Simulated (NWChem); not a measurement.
# Ga2H6; SMILES of its parts [GaH3].[GaH3]

```xyz
8

Ga     1.2968     0.0000     0.0000
Ga    -1.2968     0.0000     0.0000
H      0.0000     1.1817     0.0040
H      1.9535     0.0000     1.4103
H      1.9439     0.0000    -1.4147
H      0.0000    -1.1817     0.0040
H     -1.9535     0.0000     1.4103
H     -1.9439     0.0000    -1.4147
```
Atoms are numbered in this order, from 1.

Computed with NWChem. Coordinates come from a PBE0/def2-SVP optimisation. B3LYP is NWChem's, with the RPA form of VWN correlation.

For level LDA (Slater exchange, PW92)/def2-SVP:

```yaml
highest occupied level (eV): -7.45
orbital gap (eV): 5.22
```

**Question.** What are these values for level B3LYP/def2-SVP?

**Answer.** The highest occupied level (eV) comes out as -8.46 and the orbital gap (eV) comes out as 7.09.
